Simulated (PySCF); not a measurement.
A geometry optimisation on nitrosyl bromide, `O=NBr`.

Method: PBE0-D3(BJ)/def2-SVP geometry optimisation, gas phase (PySCF 2.14.0). Start geometry: GFN2-xTB. A driver script takes a list of jobs; this job's settings line and coordinates (Å) are shown.

Input:
```
{"job": {"xc": "PBE0", "basis": "def2-SVP", "d3": "d3bj", "grid": 1, "maxiter": 30, "shake": 0.01, "kind": "geom"}, "charge": 0, "multiplicity": 1}
O     -1.157890    -0.336960     0.001680
N     -0.344920     0.481430    -0.014150
Br     1.508820    -0.179400    -0.006710
```

Output:
```
step   0  E = -2703.19676558  max force = 0.038721
step   1  E = -2703.20076180  max force = 0.015125
step   2  E = -2703.20099914  max force = 0.004043
step   3  E = -2703.20105973  max force = 0.001490
step   4  E = -2703.20107376  max force = 0.000241
optimisation converged
```

Energies in Eh; «max force» is the largest Cartesian gradient component in Eh/bohr.

Question: How much energy does the optimisation release, in eV?

Answer: E(step 0) − E(last step) = 0.004308 Eh, which is 0.117 eV.

Summary of the converged run: final energy -2703.20107 Eh after 4 steps; dipole 1.82 D.

Question: Estimate the wall time. Hardware: Intel Xeon 6975P-C, one thread, no GPU, shared host with 192 logical CPUs at a one-minute load of 52. And the peak memory of the process?

Answer: About 3.6 s, with 0.28 GiB resident at the peak, the Python interpreter and its libraries included.
Labels such as C1 count atoms from 1, the log's own numbers from 0.
